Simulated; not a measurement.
Program: an electronic-structure code. Geometries: PBE0-D4/def2-TZVP. ΔE: electronic, gas phase. CCSD(T)/CBS adds triple-zeta CCSD(T) − MP2 to the extrapolated MP2 energy (def2 sets, frozen cores). DFT in def2-TZVPP. For Ge outer-core shells are correlated without core-valence functions, which leaves a few kJ/mol of doubt a bond. Scalar relativity is left out up to krypton. Each species was taken in one conformer, which may not be the lowest.

Reaction (redistribution): `C[SiH](Cl)S[SiH2]Cl` + `N[CH2][GeH]([OH])[F]` → `C[Si@@H](Cl)S[Si@@H](F)Cl` + `N[CH2][GeH2][OH]`

`C[SiH](Cl)S[SiH2]Cl`:

Cartesian coordinates in Å:
```
C -0.460 -0.937 -2.193
Si -0.397 0.127 -0.679
Cl 0.725 1.813 -1.050
S 0.494 -1.046 0.871
Si 0.776 0.412 2.391
Cl -0.967 1.388 2.861
H 0.545 -1.241 -2.492
H -0.918 -0.385 -3.017
H -1.055 -1.833 -2.000
H -1.730 0.603 -0.254
H 1.754 1.441 1.984
H 1.232 -0.341 3.579
```

`N[CH2][GeH]([OH])[F]`:

```xyz
11

N     1.552    0.899   -0.550
C     0.471    0.688    0.400
Ge   -0.580   -0.863   -0.125
O    -2.214   -0.616    0.504
F     0.033   -2.286    0.674
H     1.204    1.241   -1.436
H     2.211    1.585   -0.204
H     0.893    0.430    1.374
H    -0.208    1.539    0.556
H    -0.586   -1.226   -1.620
H    -2.776   -1.390    0.426
```

`C[Si@@H](Cl)S[Si@@H](F)Cl`:

```xyz
12

C     1.715   -0.686   -0.546
Si    0.073   -0.276   -1.293
Cl   -1.226   -1.836   -0.951
S    -0.748    1.553   -0.526
Si   -1.413    0.902    1.367
F    -0.276    0.062    2.100
Cl   -1.794    2.566    2.470
H     2.112   -1.599   -0.996
H     1.619   -0.834    0.530
H     2.417    0.132   -0.725
H     0.142   -0.053   -2.754
H    -2.622    0.068    1.324
```

`N[CH2][GeH2][OH]`:

Cartesian coordinates in Å:
```
N -0.624 0.344 -1.721
C -0.423 -0.554 -0.592
Ge 0.672 0.352 0.749
O 0.475 -0.624 2.235
H -1.093 -0.127 -2.484
H -1.202 1.132 -1.459
H 0.140 -1.428 -0.925
H -1.338 -0.925 -0.109
H 0.148 1.786 1.000
H 2.167 0.412 0.370
H 1.077 -0.369 2.936
```

| level | ΔE (kJ/mol) |
| --- | --- |
| r2SCAN | -60.4 |
| HF/def2-TZVPP | -56.5 |
| MP2/CBS(def2) | -62.9 |
| CCSD/CBS(def2) | -62.7 |

(1) What does CCSD(T)/CBS give? (Estimate.)

Largest T1 diagnostic among the species: 0.011.

## Answers

(1) The program gave: -62.2 kJ/mol. The listed levels differ from it by 1.8, 5.7, -0.7, -0.5 kJ/mol.

CCSD(T)/CBS has its own doubt, a few kJ/mol and more with outer-core shells, so smaller differences from it don't rank the levels.

Wall times of runs on species here (11 to 12 atoms): PBE0-D4/def2-TZVPP single point (4 runs), 2 to 3.4 s each on 2 to 4 threads, plus one NVIDIA H100 GPU for 2 of the runs; PBE0-D4/def2-TZVP relaxation (4 runs), 25 s to 1.8 min each on 2 to 4 threads, plus one NVIDIA H100 GPU for 2 of the runs; CCSD(T)/def2-TZVPP single point (4 runs), 8.5 s to 5.4 min each on 2 to 4 threads, plus one NVIDIA H100 GPU for 2 of the runs; PBE0-D4/def2-TZVP vibrational analysis, 2.6 min on 4 threads. They ran on AMD EPYC 7R13 or Arm Neoverse V1. The hosts and some GPUs were shared, and the program was a development build.
